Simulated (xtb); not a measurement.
The xtb input:
```
$ xtb mol.xyz --gfn 2 --uhf 1 --opt vtight --json

# file mol.xyz
5

P      1.09809180    -0.65618439     0.40166386
P     -0.62258412     0.06409602    -0.56255944
H      1.93400150     0.27372026    -0.25799471
H     -0.85966462     1.15157982     0.30707121
H     -1.54650611    -0.75990831     0.07434085
```

Task: What does this run give for the dipole moment, total energy at the end of the optimisation?

Result: 
- dipole moment = 0.99 D
- total energy at the end of the optimisation = -6.522053 Ha
